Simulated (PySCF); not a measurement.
The PySCF input:
```python
from pyscf import gto, scf, dft, solvent

mol = gto.M(
    atom='''
C    -0.010751    0.960170    0.093412
C     0.755777   -0.344508    0.026624
C    -0.748251   -0.360884    0.021847
H    -0.012597    1.431798   -0.941996
H     1.255392   -0.743614   -0.876342
H     1.261661   -0.709388    0.929634
H    -1.251796   -0.736753    0.921650
H    -1.233312   -0.770710   -0.884248
''',
    basis='6-31+g*',
    charge=-1,
    spin=0,
    verbose=4,
)

mf = dft.RKS(mol)
mf.xc = 'b3lyp'
mf = mf.PCM()
mf.with_solvent.method = 'IEF-PCM'
mf.with_solvent.eps = 32.613
mf.with_solvent.vdw_scale = 1.4
mf.kernel()
mf.analyze()
```

Q: What does this run give for the HOMO energy, number of basis functions, total energy, nuclear repulsion energy?

A: 
```
Property                          Value
-------------------------  ------------
HOMO energy                    -3.39 eV
number of basis functions            64
total energy               -117.3155 Eh
nuclear repulsion energy     68.4062 Eh
```
